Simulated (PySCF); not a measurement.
# NMR parameters of Ga(NH2)3

Ga(NH2)3, GaH6N3.

Cartesian coordinates in Å; atom numbers follow the order of the lines, from 1:
```xyz
10

Ga    0.0052   -0.0046   -0.0456
N     1.8214   -0.0211   -0.1206
H     2.3661   -0.8644    0.0026
H     2.3861    0.8043    0.0298
N    -0.8904    1.5776   -0.1066
H    -1.8778    1.6435    0.1038
H    -0.4278    2.4626    0.0564
N    -0.9059   -1.5786   -0.1004
H    -0.4526   -2.4600    0.1043
H    -1.8996   -1.6362    0.0808
```

GIAO calculations in PySCF 2.14.0 with density-fitted response routines on the PBE0-D3(BJ)/def2-SVP structure: isolated species, non-relativistic, equivalent atoms averaged; basis pcSseg-1 (pcSseg-2 on Ga).

**Question.** Give the isotropic shieldings (ppm) with B3LYP, PBE, PBE0.

**Answer.** 
```json
{"atoms": "Ga1", "environment": "Ga bonded to 3 N", "B3LYP": "1303", "PBE": "1255", "PBE0": "1330"}
{"atoms": "N2/N5/N8", "environment": "nitrogen bonded to Ga, 2 H", "B3LYP": "253.0", "PBE": "250.4", "PBE0": "257.3"}
{"atoms": "H3/H4/H6/H7/H9/H10", "environment": "hydrogen on a nitrogen bonded to Ga", "B3LYP": "31.28", "PBE": "31.06", "PBE0": "31.16"}
{"atoms": "HOMO–LUMO gap (eV)", "environment": "–", "B3LYP": "6.36", "PBE": "4.63", "PBE0": "6.98"}
```

**Question.** And the chemical shifts, against references computed in the same way?

**Answer.** 
```csv
atoms,"nucleus, reference",B3LYP,PBE,PBE0
Ga1,"⁷¹Ga, [Ga(H2O)6]3+",496,492,487
N2/N5/N8,"¹⁵N, NH3",10.6,14.7,8.4
H3/H4/H6/H7/H9/H10,"¹H, TMS",0.11,0.13,0.10
```

**Question.** Which part of the shielding of Ga1 depends on the functional?

**Answer.** Diamagnetic: B3LYP 2646, PBE 2646, PBE0 2646 ppm; paramagnetic: B3LYP -1343, PBE -1391, PBE0 -1316 ppm. The diamagnetic part, set mainly by inner electrons, hardly moves; the paramagnetic part goes with low-lying magnetically allowed excitations and carries the spread.

**Question.** What couplings does PBE/pcJ-1 (pcSseg-1 on Ga) (spin–dipole term only in couplings to heteroatoms) give?

**Answer.** ¹J(N2,H3) = -74.8, ²J(N2,N5) = 3.1, ²J(H3,H4) = -2.9 Hz (averaged over equivalent pairs; isotopes ¹⁵N, ¹H).

Relativistic effects, spin–orbit coupling among them, are left out; they matter for Ga and for the light atoms bonded to it. Experimental scales use liquid or dissolved standards, which lie at an offset from isolated NH3 (liquid NH3: subtract about 20 ppm).

Wall time of the runs with 10 atoms in the input: B3LYP/pcSseg-1 Ga:pcSseg-2 NMR shielding, 26 s; PBE/pcSseg-1 Ga:pcSseg-2 NMR shielding, 42 s; PBE0/pcSseg-1 Ga:pcSseg-2 NMR shielding, 44 s; PBE/pcJ-1 Ga:pcSseg-1 indirect spin-spin coupling, 51 s. They ran on one thread of Intel Xeon at 2.5 GHz. This isn't a like-for-like benchmark. The hosts were shared with other jobs.
